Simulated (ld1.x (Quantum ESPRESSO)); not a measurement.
**Cutoff test, astatine, TM**

| Item | Value |
| --- | --- |
| Element | At (Z = 85) |
| Generator | ld1.x (Quantum ESPRESSO) 7.5 |
| Type | norm-conserving Troullier–Martins (Kleinman–Bylander form) |
| Functional | PBE |
| Relativity | fully relativistic |
| Frozen core | [Xe] 4f14 5d10 |
| Valence charge | 7 |
| Reference configuration | 6s1.75 6p5.25 |
| Partial waves | 6p (bound): rc 1.95 bohr; 6s (bound): rc 1.75 bohr |
| Local potential | the s channel |
| Core correction | none |

Open shells are filled in proportion to 2j + 1 (rel_dist='average').

The pseudo-atom Hamiltonian at the reference potential is diagonalised in spherical Bessel functions j_l(qr) that vanish at 20 bohr, with q² up to the cutoff. All-electron valence levels (Ry): 6p1/2 -0.6642, 6p3/2 -0.4437, 6s -1.4312.

How do the lowest levels (Ry) of each channel move with the cutoff, and are there ghosts?

| cutoff (Ry) | p1/2 #1 | p3/2 #1 | p3/2 #2 | s #1 | s #2 | d #1 | f #1 | Σ f·Δε (mRy) |
| --- | --- | --- | --- | --- | --- | --- | --- | --- |
| 8 | -0.6207 | -0.4289 | 0.0266 | -1.3426 | -0.0473 | 0.0177 | 0.1129 | 282.6 |
| 15 | -0.6593 | -0.4362 | 0.0262 | -1.4120 | -0.0537 | 0.0162 | 0.1129 | 68.0 |
| 25 | -0.6628 | -0.4415 | 0.0260 | -1.4209 | -0.0542 | 0.0115 | 0.1129 | 27.9 |
| 40 | -0.6641 | -0.4430 | 0.0260 | -1.4304 | -0.0549 | 0.0108 | 0.1129 | 3.8 |
| 55 | -0.6641 | -0.4435 | 0.0259 | -1.4308 | -0.0549 | 0.0106 | 0.1129 | 1.2 |
| 80 | -0.6642 | -0.4436 | 0.0259 | -1.4311 | -0.0549 | 0.0106 | 0.1129 | 0.2 |
| 400 | -0.6642 | -0.4437 | 0.0259 | -1.4312 | -0.0549 | 0.0106 | 0.1129 | 0.0 |

Result: no extra level below or beside the all-electron valence levels (p1/2, p3/2, s, d, f tested); 10 mRy is reached at 35 Ry and 1 mRy at 60 Ry.

Run time: the run behind this took 2 s of wall time on one thread (processor not recorded).
